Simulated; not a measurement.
Results at the PBE0-D4/def2-TZVP geometry: size of the dipole moment (B3LYP/def2-TZVPP) 0.47 D; HOMO energy (PBE0/def2-TZVPP) -6.15 eV; HOMO energy (B3LYP/def2-TZVPP) -5.95 eV.

Which molecule gave them?
A. `CN(C)C`
B. `BN(C)C=C`
C. `C=CN(C)[SiH2]Cl`
D. `C=CCN[SiH3]`

A. The others give `BN(C)C=C`: 1.22, -6.79, -6.58; `C=CCN[SiH3]`: 0.97, -6.84, -6.62; `C=CN(C)[SiH2]Cl`: 1.40, -6.36, -6.15.

B3LYP here is the variant with VWN-RPA as its local correlation; programs differ in this.

Wall times of runs on species here: PBE0-D4/def2-TZVP vibrational analysis (4 runs), 2 to 4.2 min each. They ran on 2 to 4 threads of Intel Xeon Platinum 8488C (where recorded), plus one NVIDIA H100 GPU for one of the runs. Some shared hosts and GPUs; development build.
